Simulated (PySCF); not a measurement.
C6H5F4N.
Cartesian coordinates in Å at the PBE0-D3(BJ)/def2-SVP level; atoms count from 1:
```
atom  x, y, z in Å
C1     2.491   -0.417    0.137
C2     1.148    0.222   -0.054
C3     1.023    1.622    0.198
N4     0.955    2.762    0.402
C5     0.053   -0.453   -0.451
F6     0.145   -1.757   -0.686
C7    -1.314    0.096   -0.664
C8    -2.274   -0.228    0.465
F9    -2.433   -1.545    0.610
F10   -3.471    0.303    0.218
F11   -1.839    0.256    1.627
H12    2.837   -0.286    1.173
H13    3.239    0.049   -0.523
H14    2.440   -1.489   -0.086
H15   -1.275    1.189   -0.761
H16   -1.737   -0.325   -1.588
```

The calculation used PBE0-D3(BJ)/def2-SVP geometry optimisation, gas phase in PySCF.

Take the most abundant isotopes and a rigid rotor. The values belong to one conformer with, in the numbering `[CH3:1]/[C:2]([C:3]#[N:4])=[C:5](\[F:6])[CH2:7][C:8]([F:9])([F:10])[F:11]`, C2–C5–C7–C8 -103°.

Give the principal moments of inertia and the rotational constants in MHz.

Ia = 307.28, Ib = 644.94, Ic = 833.01 u·Å²; 505379 MHz·u·Å²/I gives A = 1645, B = 783.6, C = 606.7 MHz.

What kind of rotor is it?

An asymmetric top: κ = (2 × 783.6 − 1645 − 606.7)/(1645 − 606.7) = -0.66.

What does the inertial defect say?

Not planar: Δ = Ic − Ia − Ib = -119.21 u·Å². For a rigid frame Δ = −2 Σ m c², so Σ m c² = 59.60 u·Å² lies off the ab plane: 7.85 from hydrogen and 51.76 from heavier atoms. The atom farthest from that plane is 1.82 Å away.

Give the other two planar moments, Paa and Pbb, and the rms extents of the mass along the axes.

Paa = Σ m a² = (Ib + Ic − Ia)/2 = 585.33 and Pbb = Σ m b² = (Ia + Ic − Ib)/2 = 247.68 u·Å². With the mass M = 167.04 u, the rms extents √(P/M) along a, b and c are 1.87, 1.22, 0.60 Å.

Where do the levels up to J = 3 lie, in MHz?

Above 0(0,0):
J = 1: 1(0,1) 1390, 1(1,1) 2251, 1(1,0) 2428
J = 2: 2(0,2) 4146, 2(1,2) 4855, 2(1,1) 5386, 2(2,1) 7969, 2(2,0) 7994
J = 3: 3(0,3) 8222, 3(1,3) 8746, 3(1,2) 9806, 3(2,2) 12140, 3(2,1) 12260, 3(3,1) 16902, 3(3,0) 16904
Those of J = 1 are B + C, A + C and A + B.

Predict some low-J microwave lines.

The dipole components are |μa| = 0.76 D, |μb| = 2.79 D, |μc| = 1.08 D. Intensities carry the squares of the components, which stand as 0.07 : 1.00 : 0.15 (a : b : c). Some lines, for components of 0.1 D or more:

| type | branch | J(Ka,Kc) | MHz | lower level (cm⁻¹) |
| --- | --- | --- | --- | --- |
| c | Q | 3(1,3) ← 3(0,3) | 524 | 0.274 |
| b | R | 4(2,2) ← 3(3,1) | 1121 | 0.564 |
| a | Q | 4(1,3) ← 4(1,4) | 1754 | 0.464 |
| b | Q | 4(2,2) ← 4(1,3) | 2359 | 0.523 |
| c | R | 1(1,0) ← 0(0,0) | 2428 | 0.000 |
| b | R | 4(1,3) ← 3(2,2) | 3525 | 0.405 |
| a | R | 3(0,3) ← 2(0,2) | 4076 | 0.138 |
| a | R | 3(2,2) ← 2(2,1) | 4171 | 0.266 |
| a | R | 3(1,2) ← 2(1,1) | 4420 | 0.180 |
| a | R | 4(0,4) ← 3(0,3) | 5340 | 0.274 |
| c | R | 2(2,0) ← 1(1,0) | 5565 | 0.081 |
| a | R | 4(3,2) ← 3(3,1) | 5605 | 0.564 |

Estimate the classical rotational partition function at 50 K, 100 K and 298.15 K.

Point group C1, symmetry number σ = 1; q = (√π/σ)·√((kT/h)³/(ABC)), k/h = 20836.6 MHz/K: 67400 at 50 K, 191000 at 100 K, 982000 at 298.15 K.

No frequency check. Zero-point vibration and centrifugal distortion are left out. A rigid rotor knows nothing of internal rotation, which can split or shift real lines. Quadrupole hyperfine structure (14N) is left out.

The PBE0-D3(BJ)/def2-SVP geometry optimisation behind this (16 atoms in its input) took 2.3 min of wall time on one thread of Intel Xeon Platinum 8259CL, with a peak memory of 0.75 GiB. The host was shared, so the time is rough.
